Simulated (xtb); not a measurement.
xtb input (GFN2-xTB):

```bash
xtb mol.xyz --gfn 2 --sp --chrg -1 --uhf 1
```
mol.xyz:
```
3

Sr    -0.08053828    -0.54825205    -0.21537451
Cl     1.80220743     1.00554733    -1.39944353
Cl    -1.62218068     0.21995724     1.88086892
```

End of the output:

```
         :::::::::::::::::::::::::::::::::::::::::::::::::::::
         ::                     SUMMARY                     ::
         :::::::::::::::::::::::::::::::::::::::::::::::::::::
         :: total energy              -9.929532609234 Eh    ::
         :: gradient norm              0.001658563627 Eh/a0 ::
         :: HOMO-LUMO gap              4.160467029035 eV    ::
         ::.................................................::
         :: SCC energy                -9.930732682071 Eh    ::
         :: -> isotropic ES            0.163227564871 Eh    ::
         :: -> anisotropic ES         -0.008181920313 Eh    ::
         :: -> anisotropic XC         -0.004524701055 Eh    ::
         :: -> dispersion             -0.001741434915 Eh    ::
         :: repulsion energy           0.001200072837 Eh    ::
         :: add. restraining           0.000000000000 Eh    ::
         :: total charge              -1.000000000000 e     ::
         :::::::::::::::::::::::::::::::::::::::::::::::::::::

           -------------------------------------------------
          |                Property Printout                |
           -------------------------------------------------

    * Orbital Energies and Occupations

         #    Occupation            Energy/Eh            Energy/eV
      -------------------------------------------------------------
         1        2.0000           -0.8531232             -23.2147
         2        2.0000           -0.8501807             -23.1346
         3        2.0000           -0.2600213              -7.0755
         4        2.0000           -0.2442385              -6.6461
         5        2.0000           -0.2414283              -6.5696
         6        2.0000           -0.2413624              -6.5678
         7        2.0000           -0.2382447              -6.4830
         8        2.0000           -0.2378133              -6.4712
         9        1.0000           -0.1516526              -4.1267 (HOMO)
Note: The following floating-point exceptions are signalling: IEEE_UNDERFLOW_FLAG IEEE_DENORMAL
normal termination of xtb
        10                          0.0012417               0.0338 (LUMO)
        11                          0.0908192               2.4713
        12                          0.1412655               3.8440
        13                          0.1646986               4.4817
        14                          0.1770316               4.8173
        15                          0.1792639               4.8780
        16                          0.2538331               6.9071
        17                          0.2552215               6.9449
        18                          0.2557778               6.9601
        19                          0.2562399               6.9726
        20                          0.2563689               6.9762
       ...                                ...                  ...
        27                          0.5339181              14.5287
      -------------------------------------------------------------
                  HL-Gap            0.1528943 Eh            4.1605 eV
             Fermi-level           -0.1349692 Eh           -3.6727 eV

     #   Z          covCN         q      C6AA      α(0)
     1  38 Sr       1.373     0.440   477.937    65.315
     2  17 Cl       0.686    -0.720   123.583    17.002
     3  17 Cl       0.686    -0.720   123.583    17.002

 Mol. C6AA /au·bohr⁶  :       1829.457205
 Mol. C8AA /au·bohr⁸  :     211686.784228
 Mol. α(0) /au        :         99.318945

Wiberg/Mayer (AO) data.
largest (>0.10) Wiberg bond orders for each atom

 ---------------------------------------------------------------------------
     #   Z sym  total        # sym  WBO       # sym  WBO       # sym  WBO
 ---------------------------------------------------------------------------
     1  38 Sr   0.984 --     2 Cl   0.492     3 Cl   0.492
     2  17 Cl   0.522 --     1 Sr   0.492
     3  17 Cl   0.522 --     1 Sr   0.492
 ---------------------------------------------------------------------------

Topologies differ in total number of bonds
Writing topology from bond orders to xtbtopo.mol

molecular dipole:
                 x           y           z       tot (Debye)
 q only:       -0.312      -2.124      -0.834
   full:       -0.165      -1.124      -0.442       3.099
molecular quadrupole (traceless):
                xx          xy          yy          xz          yz          zz
 q only:       -6.954      -5.510      12.334      21.541       4.111      -5.381
  q+dip:       -6.044      -6.013      10.858      21.750       3.091      -4.813
   full:       -5.391      -6.315       9.790      21.756       2.381      -4.399

           -------------------------------------------------
          | TOTAL ENERGY               -9.929532609234 Eh   |
          | GRADIENT NORM               0.001658563627 Eh/α |
          | HOMO-LUMO GAP               4.160467029035 eV   |
           -------------------------------------------------

------------------------------------------------------------------------
------------------------------------------------------------------------
 total:
 SCF:
```
